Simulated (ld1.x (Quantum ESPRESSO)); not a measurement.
Te: TM semilocal pseudisation with PBEsol, scalar-relativistic reference atom.

- Element: tellurium (Te)
- Generator: ld1.x (Quantum ESPRESSO) 7.5
- Type: norm-conserving Troullier–Martins (semilocal form)
- Functional: PBEsol
- Relativity: scalar-relativistic
- Frozen core: [Kr] 4d10
- Valence charge: 6
- Reference configuration: 5s2 5p4
- Partial waves: 5p (bound): rc 2.10 bohr; 5s (bound): rc 1.45 bohr
- Local potential: the s channel
- Core correction: Bessel-smoothed model core inside 1.05 bohr

All-electron outer shells of the reference configuration (PBEsol, scalar-relativistic, ld1.x):

| shell | level (eV) | outermost node (bohr) | outermost maximum (bohr) |
| --- | --- | --- | --- |
| 4p | -114.23 | 0.38 | 0.74 |
| 4d | -41.59 | 0.36 | 0.81 |
| 5s | -15.15 | 0.91 | 1.80 |
| 5p | -5.97 | 1.00 | 2.17 |

Does the generator finish with these settings?

Yes, a potential is produced and its reference levels are reproduced.

Estimate the cutoffs (Ry, on a coarse ladder) from which the occupation-weighted sum of valence levels, in a spherical-Bessel basis at the reference potential, stays within 10 and 1 mRy of its value at 400 Ry.

55 Ry and 120 Ry.

Which valence shell sets the plane-wave cutoff?

5s: its level needs 100 Ry to come within 1 mRy, against 18 Ry for 5p.

Tests: 5s2 5p3; 5s2 5p2; 5s2 5p1; 5s0 5p6; 5s2 5p4.3; 5s1 5p4; 5s2 5p3.5. Which has the largest error in its energy relative to the reference configuration, and how large is it?

5s0 5p6, with -69 meV (all-electron minus pseudo) on +18.77 eV.

Timing: the run behind this took 1.5 s of wall time on one thread (processor not recorded).
